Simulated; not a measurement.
Reactions of AlH9N2Si2, SMILES `N[Si](N)([AlH2])[SiH3]`.

Gas-phase electronic energies from the program, PBE0-D4/def2-TZVP geometries. CBS: MP2 limit from def2 TZ/QZ plus the TZ coupled-cluster correction, frozen cores. This one scheme is used for every species. Each species was taken in one conformer, which may not be the lowest.

Question: Order these by ΔE at CCSD(T)/CBS, lowest first. (Estimate.)
A. `N[Si](N)([AlH2])[SiH3]` + `[SiH3]S` → `[AlH2][SiH2]S` + `N[SiH](N)[SiH3]`
B. `N[Si](N)([AlH2])[SiH3]` + H₂S → `[AlH2][SH]` + `N[SiH](N)[SiH3]`
C. `N[Si](N)([AlH2])[SiH3]` + `SBS` → `[AlH2][S]BS` + `N[SiH](N)[SiH3]`
D. `N[Si](N)([AlH2])[SiH3]` + H–F → `[F][AlH2]` + `N[SiH](N)[SiH3]`
E. `N[Si](N)([AlH2])[SiH3]` + `CBO` → `N[Si](O)([AlH2])[SiH3]` + `CBN`
F. `N[Si](N)([AlH2])[SiH3]` + H–F → `N[Si](N)(F)[SiH3]` + `[AlH3]`
G. `N[Si](N)([AlH2])[SiH3]` + `OBF` → `N[Si](N)(O)[SiH3]` + `F[BH][AlH2]`
H. `N[Si](N)([AlH2])[SiH3]` + `OC[SiH2]F` → `F[SiH2][CH2][AlH2]` + `N[Si](N)(O)[SiH3]`

Answer: H (-63.9 kcal/mol), D (-48.2 kcal/mol), F (-41.1 kcal/mol), B (-32.3 kcal/mol), C (-28.5 kcal/mol), E (-9.8 kcal/mol), A (-3.9 kcal/mol), G (+15.7 kcal/mol).

Largest T1 diagnostic: 0.014, for `SBS`.

Wall times of runs on species here: PBE0-D4/def2-TZVP vibrational analysis (17 runs), 1.2 s to 2.9 min each. They ran on 2 to 4 threads of various AMD EPYC and Arm Neoverse processors (where recorded). Some shared hosts; development build.
